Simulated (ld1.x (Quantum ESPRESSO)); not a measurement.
**Pseudopotential generation for europium (Eu): TM semilocal, PBE, scalar-relativistic.**

* Element: Eu (Z = 63)
* Generator: ld1.x (Quantum ESPRESSO) 7.5
* Type: norm-conserving Troullier–Martins (semilocal form)
* Functional: PBE
* Relativity: scalar-relativistic
* Frozen core: [Kr] 4d10 5s2
* Valence charge: 15
* Reference configuration: 4f7 5p6 5d0 6s1.5 6p0 (charge +0.5)
* Partial waves: 6s (bound): rc 2.80 bohr; 5d (bound, empty): rc 2.75 bohr; 4f (bound): rc 1.20 bohr; 5p (bound): rc 2.15 bohr
* Local potential: the p channel
* Core correction: none

All-electron outer shells of the reference configuration (PBE, scalar-relativistic, ld1.x):

| shell | level (eV) | outermost node (bohr) | outermost maximum (bohr) |
| --- | --- | --- | --- |
| 4d | -137.76 | 0.27 | 0.57 |
| 5s | -47.64 | 0.67 | 1.23 |
| 5p | -26.74 | 0.72 | 1.41 |
| 6s | -5.99 | 1.66 | 3.51 |
| 4f | -5.66 | – | 0.60 |
| 5d | -4.21 | 0.82 | 2.11 |
| 6p | -3.18 | 2.01 | 4.57 |

Q: Does the generator finish with these settings?

A: Yes, a potential is produced.

Q: Estimate the cutoffs (Ry, on a coarse ladder) from which the occupation-weighted sum of valence levels, in a spherical-Bessel basis at the reference potential, stays within 10 and 1 mRy of its value at 400 Ry.

A: 260 Ry and over 300 Ry.

Q: Which valence shell sets the plane-wave cutoff?

A: 4f: its level needs 260 Ry to come within 1 mRy, against 30 Ry for 5p.

Its largest configuration-test error is +117 meV (4f6 5p6 5d0 6s0 6p0). 3 of 7 tests not solved or not reliable. Not counted: 4f7 5p6 5d0 6s0 6p1 (solver errors, printed error -7.1 eV); 4f7 5p6 5d0 6s1 6p1 (solver errors, printed error -3.4 eV); 4f8 5p6 5d0 6s0 6p0 (pseudo-atom not self-consistent, printed error -1119 eV).

Timing: the calculation behind this took 4 s on one thread (processor not recorded).
